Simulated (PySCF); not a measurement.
Two species compared at the same levels of theory.

First species: C8H14NP.
Atom-mapped SMILES: `[CH:1]#[C:2][CH2:3][P:4]([CH2:5][CH:6]=[CH2:7])[N:8]([CH3:9])[CH3:10]` (hydrogens: H11 on C1; H12, H13 on C3; H14, H15 on C5; H16 on C6; H17, H18 on C7; H19, H20, H21 on C9; H22, H23, H24 on C10)

Cartesian coordinates in Å at the GFN2-xTB level; atoms count from 1:
```
atom  x, y, z in Å
C1     1.1328    3.2890   -1.4823
C2     1.1223    2.2397   -0.9045
C3     1.1066    0.9654   -0.2324
P4    -0.2101   -0.1950   -0.8975
C5     0.4031   -1.7046    0.0466
C6     1.7703   -2.0920   -0.3884
C7     2.8381   -2.0633    0.3904
N8    -1.4546    0.2425    0.2491
C9    -1.9457    1.6052    0.1083
C10   -2.5819   -0.6745    0.3044
H11    1.1465    4.2127   -1.9787
H12    0.9366    1.0927    0.8420
H13    2.0672    0.4657   -0.3945
H14   -0.2845   -2.5246   -0.1798
H15    0.3643   -1.4820    1.1161
H16    1.8591   -2.4057   -1.4212
H17    3.8127   -2.3515    0.0350
H18    2.7788   -1.7553    1.4221
H19   -2.6381    1.7216   -0.7344
H20   -1.1154    2.2940   -0.0306
H21   -2.4774    1.8763    1.0236
H22   -2.2308   -1.6998    0.3915
H23   -3.2382   -0.5996   -0.5717
H24   -3.1733   -0.4372    1.1915
```

Second species: PhCHFCH2CH3, C₉H₁₁F.
Cartesian coordinates in Å at the GFN2-xTB level; atoms count from 1:
```xyz
21
C9H11F angstrom
C      2.2966    0.6448    0.4576
C      2.0644   -0.7783   -0.0358
C      0.9038   -0.8645   -1.0348
F      1.2560   -0.1754   -2.1814
C     -0.3807   -0.3225   -0.4644
C     -1.0824   -1.0830    0.4634
C     -2.2447   -0.5944    1.0304
C     -2.7199    0.6568    0.6726
C     -2.0282    1.4143   -0.2559
C     -0.8622    0.9285   -0.8224
H      2.4710    1.3101   -0.3846
H      1.4319    1.0055    1.0103
H      3.1649    0.6774    1.1111
H      1.8385   -1.4364    0.8045
H      2.9650   -1.1480   -0.5308
H      0.7659   -1.9081   -1.3531
H     -0.7149   -2.0614    0.7395
H     -2.7837   -1.1928    1.7501
H     -3.6290    1.0371    1.1147
H     -2.3956    2.3890   -0.5416
H     -0.3256    1.5181   -1.5499
```

Levels: PBE0/pcSseg-1 for dipole moment, HOMO energy, LUMO energy and HOMO–LUMO gap; GFN2-xTB for rotational constant A and rotational constant C. Geometries: GFN2-xTB. Each structure is a single optimised conformer of the isolated species, non-relativistic unless stated. Electronic properties by PySCF.

Dipoles, sizes and rotational constants follow the conformer. The torsions of the flexible species, by atom-mapped SMILES:
- `[CH:1]#[C:2][CH2:3][P:4]([CH2:5][CH:6]=[CH2:7])[N:8]([CH3:9])[CH3:10]`: C2–C3–P4–C5 170°, C3–P4–C5–C6 -64°, P4–C5–C6–C7 116°, C3–P4–N8–C9 67°
- `[CH3:1][CH2:2][C@H:3]([F:4])[c:5]1[cH:6][cH:7][cH:8][cH:9][cH:10]1`: C1–C2–C3–F4 66°, C2–C3–C5–C6 -75°

**Question.** Which of the two has the higher LUMO energy, and by how much?

**Answer.** The first: 0.02 eV against -0.34 eV, a difference of 0.36 eV.

**Question.** Which of the two has the higher HOMO energy, and by how much?

**Answer.** The first: -5.80 eV against -7.23 eV, a difference of 1.43 eV.

**Question.** Which has the higher dipole moment?

**Answer.** The second: 1.68 D against 1.27 D, a difference of 0.41 D.

**Question.** Which has the higher HOMO–LUMO gap?

**Answer.** The second: 6.89 eV against 5.82 eV, a difference of 1.07 eV.

**Question.** Which of the two has the higher rotational constant C, and by how much?

**Answer.** The second: 0.851 GHz against 0.581 GHz, a difference of 0.270 GHz.

**Question.** Which of the two has the higher rotational constant A, and by how much?

**Answer.** The second: 2.447 GHz against 1.236 GHz, a difference of 1.211 GHz.

On the first: The dipole matches unit charges of opposite sign 0.27 Å apart (1 e·Å = 4.8032 D). A dipole of 1.27 D is allowed in C1, and pure rotational transitions are dipole-allowed.

On the second: The dipole matches unit charges of opposite sign 0.35 Å apart (1 e·Å = 4.8032 D).

Timing: of two timed runs behind this (PBE0/pcSseg-1 NMR shielding; inputs of 21 to 24 atoms), the shorter needed 47 s of wall time and the longer 3.1 min, on one thread (processor not recorded).
